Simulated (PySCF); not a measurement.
Molecule: `O=S1(=O)C(C#N)=CC=C1`, C5H3NO2S.

Geometry (Å), atoms numbered from 1 in this order:
```xyz
12

N     3.3685    0.1449   -0.8853
C     2.2595    0.0057   -0.6223
C     0.9180   -0.1324   -0.2949
C     0.1030   -1.1877   -0.3893
C    -1.2650   -0.9663    0.0535
C    -1.5386    0.2534    0.4968
S    -0.0450    1.2620    0.3922
O    -0.1970    2.2982   -0.5824
O     0.4292    1.6058    1.6974
H     0.4050   -2.1536   -0.7640
H    -1.9745   -1.7778    0.0036
H    -2.4618    0.6470    0.8687
```

Frames of a GFN2-xTB Langevin trajectory at 300 K; GIAO PBE0/pcSseg-1 shieldings in PySCF, gas phase, non-relativistic; equivalent atoms averaged within each frame.

δ = σ(ref) − σ, references computed at the same level: NH3 for 15N (σ = 267.73 ppm); 13C (σ = 186.93 ppm) and 1H (σ = 31.72 ppm) vs TMS; CS2 for 33S (σ = 503.73 ppm); H2O for 17O (σ = 336.08 ppm). The references are static minima.

**Question.** How do the shifts (ppm) fluctuate along the trajectory?

**Answer.** 
```
         time (fs)     N1     C4     C6     C3     C5     C2   S7  O8/O9   H10   H12
               250  366.8  145.5  144.3  143.2  130.9  114.4  349  210.1  7.79  6.98
               425  365.2  137.2  142.3  135.4  130.2  114.1  356  209.6  6.43  6.72
               625  350.8  136.4  135.9  141.4  133.7  115.4  327  196.0  6.28  5.65
               800  346.7  137.4  134.3  141.2  135.9  113.1  336  201.5  6.65  6.59
              1000  354.5  142.1  153.5  133.0  136.2  114.5  355  218.4  6.96  7.59
    mean of frames  356.8  139.7  142.1  138.8  133.4  114.3  345  207.1  6.82  6.71
standard deviation    8.9    4.0    7.6    4.4    2.8    0.8   13    8.6  0.60  0.70
```

5 frames give an uncertainty of the mean of about the standard deviation over 2.2 at best, since frames this close in time may not be independent; classical motion lacks zero-point vibration, and the reference would need the same averaging.

Cost: 5 timed runs behind this (PBE0/pcSseg-1 NMR shielding; inputs of 12 atoms) took 21 to 31 s of wall time each (median 22 s), on one thread of Intel Xeon Platinum 8375C. The hosts were shared, so the times are rough.
